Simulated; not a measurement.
Reaction (cleavage of the Sn–B bond): `C[BH][SnH2][Cl]` + `N=C=O` → `O=C=[N][SnH2][Cl]` + `BC`

Computed with an electronic-structure code on PBE0-D4/def2-TZVP structures; ΔE is electronic, products minus reactants. CCSD(T)/CBS is the MP2 limit (def2-TZVPP, def2-QZVPP) plus CCSD(T) − MP2 in def2-TZVPP, frozen cores. This one scheme is used for every species. DFT in def2-TZVPP. B3LYP here is the variant with VWN-RPA as its local correlation; programs differ in this. def2 core potentials past Kr. For Sn outer-core shells are correlated without core-valence functions, which leaves a few kJ/mol of doubt a bond. One conformer a species, not always the lowest.

| level | ΔE (kcal/mol) | difference from CCSD(T)/CBS |
| --- | --- | --- |
| r2SCAN-D4 | -10.3 | 1.4 |
| B3LYP-D4 | -11.2 | 0.5 |
| BHLYP-D4 | -13.3 | -1.6 |
| CAM-B3LYP-D4 | -12.3 | -0.6 |
| ωB97X-V | -12.1 | -0.4 |
| B2PLYP | -12.4 | -0.7 |
| PBE-QIDH | -11.6 | 0.1 |
| BLYP | -10.1 | 1.6 |
| RPA@PBE/def2-TZVPP | -12.0 | -0.3 |
| HF/def2-SVP | -15.6 | -3.9 |
| MP2/def2-SVP | -14.4 | -2.7 |
| MP2/def2-TZVPP | -13.1 | -1.4 |
| SCS-MP2/def2-TZVPP | -14.1 | -2.4 |
| CCSD/def2-TZVPP | -12.4 | -0.7 |
| HF/def2-QZVPP | -17.7 | -6.0 |
| SCS-MP2/def2-QZVPP | -14.0 | -2.3 |
| CCSD(T)/CBS | -11.7 | 0 |

Largest T1 diagnostic among the species: 0.018.

At CCSD(T), def2-SVP lies −0.8 kcal/mol from the extrapolated value and def2-TZVPP −0.4 kcal/mol. In def2-TZVPP, CCSD(T) changes the Hartree–Fock value by +5.3 kcal/mol (the triples alone add +0.3 kcal/mol) and MP2 changes it by +4.3 kcal/mol.

CCSD(T)/CBS has its own doubt, a few kJ/mol and more with outer-core shells, so smaller differences from it don't rank the levels.

Wall-clock times of runs on species here (4 to 10 atoms): PBE0-D4/def2-TZVPP single point (4 runs), 1 to 1.6 s each on 2 to 4 threads; B3LYP-D4/def2-TZVPP single point (4 runs), 1.4 to 2.4 s each on 2 to 4 threads; MP2/def2-QZVPP single point (2 runs), 4.5 to 11 s each on 4 threads; PBE0-D4/def2-TZVP vibrational analysis (4 runs), 16 to 73 s each on 2 to 4 threads. The processor was Intel Xeon 6975P-C (where recorded). Some hosts were shared, so the times are rough. The program was a development build.
